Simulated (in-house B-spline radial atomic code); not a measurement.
Inner levels of darmstadtium as electrons are removed. A shift is the extra binding of the orbital against the neutral atom ([Rn] 5f14 6d9 7s1). The density at the nucleus is averaged over the nuclear charge. Computed with an all-electron radial atomic-structure program (B-spline basis): Dirac-Hartree-Fock, average of the configuration, finite nuclei.

For ions that NIST doesn't list, the configuration is carried over from the isoelectronic series.

```tsv
ion	configuration	shift of 6p3/2 (eV)	shift of 2s1/2 (eV)	shift of 3p1/2 (eV)	radius of 6p3/2 (bohr)	radius of 2s1/2 (bohr)	radius of 3p1/2 (bohr)	Σ<r²> (bohr²)	change of density at nucleus (bohr⁻³)
Ds	[Rn] 5f14 6d9 7s1	0	0	0	1.3071	0.041708	0.10218	79.123	-
Ds+	[Rn] 5f14 6d7 7s2	11.885	12.855	12.803	1.2962	0.041708	0.10218	70.993	1755.8
Ds2+	[Rn] 5f14 6d6 7s2	23.496	25.262	25.172	1.2863	0.041708	0.10218	63.672	2244.4
Ds3+	[Rn] 5f14 6d5 7s2	36.009	38.872	38.726	1.2754	0.041708	0.10218	57.727	2762.9
Ds4+	[Rn] 5f14 6d5 7s1	47.241	50.5	50.346	1.2673	0.041708	0.10218	50.908	1200.5
Ds5+	[Rn] 5f14 6d5	59.02	62.801	62.632	1.2587	0.041708	0.10218	44.822	-621.3
Ds6+	[Rn] 5f14 6d4	73.411	78.957	78.686	1.2464	0.041708	0.10218	41.052	-390.1
Ds7+	[Rn] 5f14 6d3	88.343	95.96	95.563	1.2339	0.041708	0.10218	37.66	-121.9
Ds8+	[Rn] 5f14 6d2	103.77	113.76	113.21	1.2215	0.041707	0.10218	34.571	182.4
Ds9+	[Rn] 5f14 6d1	119.65	132.31	131.59	1.2093	0.041707	0.10218	31.73	521.3
Ds10+	[Rn] 5f14	135.95	151.6	150.67	1.1972	0.041707	0.10218	29.098	894.9
Ds11+	[Rn] 5f13	157.15	181.83	181.4	1.1737	0.041708	0.10218	27.795	1905
Ds12+	[Rn] 5f12	178.88	213.15	213.24	1.1518	0.041708	0.10218	26.576	2965.2
Ds13+	[Rn] 5f11	201.13	245.52	246.14	1.1313	0.041708	0.10218	25.431	4074.2
```

Timing: 14 timed runs behind this needed 1.3 to 3.5 s of wall time each (median 1.9 s), on one thread (processor not recorded).
